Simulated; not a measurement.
Problem. Species: Mt4+. Configuration: [Rn] 5f14 6d5. Calculated with a radial shooting solver on a logarithmic mesh with Libxc functionals: scalar-relativistic Kohn-Sham, PBE, spin-unpolarised, spherical densities, point nucleus. Some entries of the table are withheld. Estimate them.

orbital  occ.  eigenvalue (eV)  <r^2> (bohr^2)  <r> (bohr)
1s          2        -179684.6       0.0001529     0.01026
2s          2        -36131.11        0.002235     0.04311
2p          6        -27492.66        0.002286     0.04307
3s          2        -9631.483         0.01452      0.1124
3p          6        -7321.983         0.01721         (1)
3d         10        -5875.031         0.01464      0.1120
4s          2        -2734.714         0.06509         (2)
4p          6        -1988.561         0.08172      0.2683
4d         10        -1437.493         0.08814      0.2770
4f         14        -914.0486         0.08041      0.2640
5s          2        -718.3713          0.2543         (3)
5p          6        -473.0379          0.3405      0.5509
5d         10        -275.4067          0.4425      0.6250
6s          2        -157.1938           1.097      0.9925
5f         14         -94.1135          0.6987      0.7730
6p          6         -93.9821           1.722       1.241
6d          5         -46.2366           3.273       1.701

Solution. 
(1) 3p <r> (bohr): 0.1216
(2) 4s <r> (bohr): 0.2401
(3) 5s <r> (bohr): 0.4770

Time and hardware: the calculation behind this took 0.2 s of wall time on one thread (processor not recorded).
